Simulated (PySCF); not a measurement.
Nuclear quadrupole coupling in [PtMe(CO)3]-

[PtMe(CO)3]-, C4H3O3Pt (charge -1 and singlet state).
Cartesian coordinates in Å at the PBE0-D3(BJ)/def2-SVP level; atoms count from 1:
```xyz
11
C4H3O3Pt angstrom
Pt     0.0345   -0.0088   -0.6824
C     -0.0203   -0.0052    1.5396
H     -1.0554    0.0759    1.9070
H      0.5529    0.8429    1.9460
H      0.4132   -0.9329    1.9456
C      1.9348   -0.0131   -0.9883
O      3.0887   -0.0130   -1.0997
C     -0.9136    1.6200   -1.0614
O     -1.5057    2.6050   -1.2119
C     -0.9181   -1.6365   -1.0560
O     -1.5130   -2.6197   -1.2076
```

Field gradients from the PBE0/pcSseg-1 (def2-TZVP on Pt) density (PySCF, non-relativistic but for the core potentials past Kr), principal values in atomic units, ordered |Vxx| ≤ |Vyy| ≤ |Vzz|:

```tsv
atom	Vxx	Vyy	Vzz
O7	-0.0323	-0.0726	0.1049
O9	-0.0314	-0.0758	0.1072
O11	-0.0331	-0.0751	0.1082
```

Problem. Find the asymmetry η = (Vxx − Vyy)/Vzz and the couplings χ = eQV/h (234.96 MHz × Q in barn × V in au), with Q(17O) = −0.0256 b.

Solution. 
```json
{"atom": "O7", "environment": "oxygen bonded to C", "nucleus": "17O", "η": "0.38", "χzz (MHz)": "-0.631", "χxx (MHz)": "0.194", "χyy (MHz)": "0.437"}
{"atom": "O9", "environment": "oxygen bonded to C", "nucleus": "17O", "η": "0.41", "χzz (MHz)": "-0.645", "χxx (MHz)": "0.189", "χyy (MHz)": "0.456"}
{"atom": "O11", "environment": "oxygen bonded to C", "nucleus": "17O", "η": "0.39", "χzz (MHz)": "-0.651", "χxx (MHz)": "0.199", "χyy (MHz)": "0.452"}
```

The tensor is traceless: Vxx + Vyy + Vzz = 0.

Problem. What is Vzz at O7 in SI units (1 au = 9.71736 × 10²¹ V/m²)?

Solution. 0.1049 au = 1.019 × 10²¹ V/m².

Problem. What couplings would deuterons (Q(2H) = 0.00286 b) have in place of the hydrogens, at this geometry?

Solution. 
| atom | bonded to | bond length (Å) | Vzz (au) | η | χzz (kHz) |
| --- | --- | --- | --- | --- | --- |
| H3 | C2 | 1.101 | 0.3090 | 0.06 | 208 |
| H4 | C2 | 1.101 | 0.3090 | 0.06 | 208 |
| H5 | C2 | 1.101 | 0.3088 | 0.06 | 207 |

Geometry: PBE0-D3(BJ)/def2-SVP; no solvent, vibrations or thermal averaging. Atoms past krypton carry effective core potentials; spin–orbit coupling is left out. The pcSseg-1 basis has no diffuse functions, a weakness for an anion. With a basis this small, the couplings can be 20 % off.

The run behind these numbers computed NMR shieldings as well. Hardware: one thread, AMD EPYC 7R43 (x86_64), shared host with 256 logical CPUs at a one-minute load of 120. Cost: 41 s (grids of density and orbitals included), 0.99 GiB resident at most.
